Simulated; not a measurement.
Values are calculated unless marked as measured or tabulated.
Neutral meitnerium, 109 electrons, occupied as [Rn] 5f13 6d7 7s2 7p1 (a chosen configuration; the ground configuration is not known). Level of theory: Dirac Kohn-Sham, PBE, spin-unpolarised, spherical densities, point nucleus; open shells fill j = l - 1/2 first (a radial shooting solver on a logarithmic mesh with Libxc functionals).

Normalised radial functions P(r) = r R(r) (large component), r in bohr:

r	6p3/2	7s1/2
0.0006463	0.0012	0.0389
0.0007646	0.0017	0.0423
0.0008972	0.0022	0.0456
0.001061	0.0030	0.0491
0.001256	0.0041	0.0527
0.001485	0.0055	0.0561
0.001757	0.0073	0.0593
0.002078	0.0098	0.0621
0.002458	0.0130	0.0642
0.002885	0.0170	0.0653
0.003413	0.0225	0.0653
0.004037	0.0295	0.0636
0.004776	0.0385	0.0599
0.005649	0.0498	0.0536
0.006683	0.0638	0.0443
0.007905	0.0808	0.0317
0.009277	0.0999	0.0165
0.01097	0.1227	-0.0026
0.01298	0.1475	-0.0241
0.01536	0.1727	-0.0467
0.01817	0.1955	-0.0679
0.02149	0.2120	-0.0847
0.02542	0.2165	-0.0929
0.02983	0.2041	-0.0890
0.03529	0.1675	-0.0695
0.04174	0.1029	-0.0334
0.04938	0.0115	0.0159
0.05841	-0.0974	0.0696
0.0691	-0.2036	0.1132
0.08174	-0.2774	0.1293
0.09592	-0.2874	0.1064
0.1135	-0.2114	0.0397
0.1342	-0.0487	-0.0547
0.1588	0.1609	-0.1412
0.1878	0.3403	-0.1759
0.2222	0.3998	-0.1279
0.2628	0.2822	-0.0036
0.3084	0.0208	0.1383
0.3649	-0.3096	0.2355
0.4316	-0.5421	0.2145
0.5106	-0.5423	0.0655
0.604	-0.2749	-0.1485
0.7145	0.1709	-0.3212
0.8452	0.6309	-0.3603
0.9918	0.9409	-0.2437
1.173	1.0554	0.0041
1.388	0.9659	0.2981
1.642	0.7499	0.5494
1.942	0.5012	0.6978
2.297	0.2892	0.7260
2.718	0.1431	0.6526
3.189	0.0626	0.5243
3.773	0.0219	0.3707
4.463	0.0062	0.2323
5.279	0.0014	0.1282
6.245	0.0002	0.0614
7.387	0.0000	0.0249
8.739	0.0000	0.0084
10.26	0.0000	0.0024
12.13	0.0000	0.0005
14.35	0.0000	0.0001
16.98	0.0000	0.0000

6p3/2: eigenvalue -48.249 eV, 4 radial nodes at r = 0.0503, 0.140, 0.312, 0.673 bohr, <r> = 1.31 bohr, 90 % of the charge inside 1.87 bohr. 7s1/2: eigenvalue -9.692 eV, 6 radial nodes at r = 0.0107, 0.0469, 0.122, 0.264, 0.539, 1.17 bohr, <r> = 2.57 bohr, 90 % of the charge inside 3.76 bohr.

Cost: the calculation behind this needed 0.23 s (wall time) on one thread (processor not recorded).
